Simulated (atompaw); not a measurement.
# LDA (PW92) PAW (atompaw) dataset for krypton, scalar-relativistic all-electron reference.

atompaw 4.2.0.5 was run on this input:

```
Kr 36
LDA-PW scalarrelativistic loggrid 1500 logderivrange -5 5 251
4 4 3 0 0 0
4 1 5
0 0 0
c
c
c
v
c
c
v
c
2
1.50 1.30 1.35 0.80
y
-1.15
n
y
-0.7
n
y
0.05
n
custom polynom vanderbiltortho sinc
3 0 troulliermartins
1.15
1.15
1.50
1.50
1.45
PWSCFOUT
UPFDX 0.0125d0 UPFXMIN -7.d0 UPFZMESH 36.d0
END
```

Command:

```bash
atompaw < Kr.input > Kr.log
```

Output (summary file):

```
Completed calculations for Kr (AE)

 Exchange-correlation type: LDA, Perdew-Wang correlation

 Radial integration grid is logarithmic
 r0 =   2.3596915E-04 h =   8.4948893E-03   n =      1500 rmax =   8.0000000E+01

 Scalar relativistic calculation

 AEatom converged in  33 iterations
   nz     =  36.00
   delta  =       2.361790650698E-15

 All Electron Orbital energies:
  n  l      occupancy      energy
  1  0      2.0000000E+00 -1.0398439E+03
  2  0      2.0000000E+00 -1.3772462E+02
  3  0      2.0000000E+00 -2.0210190E+01
  4  0      2.0000000E+00 -2.5104822E+00
  2  1      6.0000000E+00 -1.2198945E+02
  3  1      6.0000000E+00 -1.5200521E+01
  4  1      5.0000000E+00 -1.4478117E+00
  3  2      1.0000000E+01 -6.8792801E+00

 Total energy
   Total                    :    -5572.62507724241732

 ---
 Completed calculations for Kr (SC)

 Exchange-correlation type: LDA, Perdew-Wang correlation

 Radial integration grid is logarithmic
 r0 =   2.3596915E-04 h =   8.4948893E-03   n =      1500 rmax =   8.0000000E+01

 Scalar relativistic calculation

 SCatom converged in   4 iterations
   nz     =  36.00
   delta  =       6.374337729756E-17

 Valence Electron Orbital energies:
  n  l      occupancy      energy
   4  0      2.0000000E+00 -2.5104822E+00
   4  1      5.0000000E+00 -1.4478117E+00

 Total energy
   Total                    :    -5572.62507724256284
   Valence                  :     -213.38525038715503

 PAW parameters:
       lmax =            2
         rc =    1.5011991351276950
        irc =         1032
   rc_shape =    1.3103877664502064
    rc_vloc =    1.3556874538173418
    rc_core =   0.80051889015284894
   Vloc: Norm-conserving Troullier-Martins with l= 3;e=   0.0000E+00
   Projector type: polynomial pseudization + Vanderbilt ortho.
   Sinc^2 compensation charge shape zeroed at   1.3104E+00

 Number of basis functions     5
 No.   n  nodes  l      Energy         Cp coeff         Occ
  1    4    3    0   -0.2510482E+01  0.2925371E+03  0.2000000E+01
  2  999    4    0   -0.1150000E+01  0.1030716E+03  0.0000000E+00
  3    4    2    1   -0.1447812E+01  0.1514731E+04  0.5000000E+01
  4  999    3    1   -0.7000000E+00  0.7198743E+03  0.0000000E+00
  5  999    1    2    0.5000000E-01  0.1832443E+01  0.0000000E+00

 Eigenvalues of overlap operator (in the basis of projectors):
    1        1.31107884E+00
    2        5.95563789E+00
    3        3.25468134E+01
    4        3.07573968E+03
    5        2.52557998E+04

 Orbital leakage outside PAW augmentation regions
   orb  is_core?  %out_of_sphere
   1 0    T          -0.00
   2 0    T           0.00
   3 0    T           0.04
   4 0    F          47.84
   2 1    T           0.00
   3 1    T           0.10
   4 1    F          64.90
   3 2    T           0.63

 Summary of PAW energies
   Total valence energy     :   -213.38530968625727
   Smooth energy            :      2.02358743757433
   One center               :   -215.40889712383159
   Smooth kinetic           :     12.97040126701849
   Vloc energy              :     -1.96622014305003
   Smooth exch-corr         :    -39.72904266723531
   One-center xc            :   -145.53456686517987
```

Note: ghost states, extra bound levels that the all-electron valence spectrum of the same l lacks: s at -298.4 eV, p at -69.1 eV. A true bound ghost makes a file unfit for plane-wave use.

The run took about 3.6 s on one core of a shared server CPU.
